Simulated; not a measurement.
A set of 12 reactions (substitution), with CCSD(T)/CBS values in kJ/mol:

```csv
reaction,ΔE
`NC[O][GeH3]` + H₂Te → `[GeH3][O]C[TeH]` + NH₃,-9.7
`CC(N)S` + `C=C(N)[TeH]` → `C=C(N)[Te]C` + `NCS`,0.5
`CC1(F)BO1` + H₂Se → `C[SeH]` + `FC1BO1`,33.3
`C[SiH2]C[SiH2]F` + `[AlH2][SH]` → `C[SiH2]C[S][AlH2]` + `F[SiH3]`,106.9
`OC(F)CF` + `BN` → `BNC(O)F` + `CF`,17.7
`CC=C=C=N` + `[OH][SnH]([OH])[OH]` → `C[O][SnH]([OH])[OH]` + `C=C=C=N`,75.9
`C[CH2][Al]([NH2])[OH]` + `COB(C)O` → `COB(C)OC` + `[CH3][Al]([NH2])[OH]`,36.3
`CC(F)I` + `C[NH][ZnH]` → `C[N](C)[ZnH]` + `FCI`,53.1
`C=C(I)[CH2][AlH2]` + HCl → `C=C(Cl)I` + `[CH3][AlH2]`,59.7
`C[SiH2][CH2][GeH3]` + H₂S → `S[CH2][GeH3]` + `C[SiH3]`,63.8
`COC(C)Cl` + `[OH][Zr]([F])([F])[Br]` → `C[O][Zr]([F])([F])[Br]` + `CC(O)Cl`,6.0
`C=CCB(Cl)Cl` + `O[SiH3]` → `C=CCO[SiH3]` + `ClBCl`,96.8
```

Calculated with an electronic-structure code (gas phase, PBE0-D4/def2-TZVP geometries, no zero-point term in ΔE). CBS: MP2 limit from def2 TZ/QZ plus the TZ coupled-cluster correction, frozen cores. This one scheme is used for every species. DFT in def2-TZVPP. B3LYP here is the variant with VWN-RPA as its local correlation; programs differ in this. def2 core potentials past Kr. For Br, Ge, I, Se, Sn, Te, Zr outer-core shells are correlated without core-valence functions, which leaves a few kJ/mol of doubt a bond. Scalar relativity is left out up to krypton. One conformer a species, not always the lowest. Close contacts that the SMILES don't draw, and that count in the energies: Al···I 2.94 Å in `C=C(I)[CH2][AlH2]`.

Problem. Give the mean, mean absolute and largest difference (level minus CCSD(T)/CBS, kJ/mol) for: PBE-D4, PBE0-D4, ωB97X-V, ωB97M-V, B2PLYP, r2SCAN, B3LYP, HF/def2-TZVPP, MP2/def2-TZVPP, SCS-MP2/def2-TZVPP, CCSD/def2-TZVPP, CCSD(T)/def2-TZVPP, HF/def2-QZVPP, CCSD/CBS(def2). (Best estimate.)

Solution. The calculation gave: 
| level | mean | mean absolute | largest |
| --- | --- | --- | --- |
| PBE-D4 | -1.4 | 2.8 | -6.5 |
| PBE0-D4 | 0.6 | 2.3 | 9.5 |
| ωB97X-V | -0.5 | 4.5 | 14.6 |
| ωB97M-V | 0.8 | 2.8 | 11.5 |
| B2PLYP | -2.2 | 4.5 | -11.9 |
| r2SCAN | 1.0 | 3.1 | 10.0 |
| B3LYP | -3.7 | 7.1 | -19.4 |
| HF/def2-TZVPP | -2.7 | 10.5 | 25.3 |
| MP2/def2-TZVPP | 1.0 | 2.8 | 6.7 |
| SCS-MP2/def2-TZVPP | -1.6 | 2.8 | 5.3 |
| CCSD/def2-TZVPP | 0.1 | 3.8 | 11.9 |
| CCSD(T)/def2-TZVPP | -0.1 | 2.7 | 8.5 |
| HF/def2-QZVPP | -3.2 | 10.5 | 23.6 |
| CCSD/CBS(def2) | 0.2 | 1.2 | 3.6 |

The largest T1 diagnostic in the set is 0.016, for `C=C=C=N` (customary mark 0.02).

CCSD(T)/CBS is a level of theory with its own doubt, and the functionals carry their triple-zeta basis error, so these figures describe this set and don't rank the functionals.

Wall-clock times of runs on species here (2 to 15 atoms): PBE-D4/def2-TZVPP single point (48 runs), 0.2 to 13 s each on 2 to 4 threads, plus one NVIDIA H100 GPU for 2 of the runs; B97M-V/def2-TZVPP single point (39 runs), 0.55 to 25 s each on 2 to 4 threads; MP2/def2-QZVPP single point (34 runs), 3.4 to 76 s each on 2 to 4 threads, plus one NVIDIA H100 GPU for 3 of the runs; CCSD(T)/def2-TZVPP single point (46 runs), 0.25 s to 18 min each on 2 to 4 threads, plus one NVIDIA H100 GPU for 3 of the runs. They ran on various AMD EPYC, Arm Neoverse and Intel Xeon processors (where recorded). Some hosts and some GPUs were shared, so the times are rough. The program was a development build.
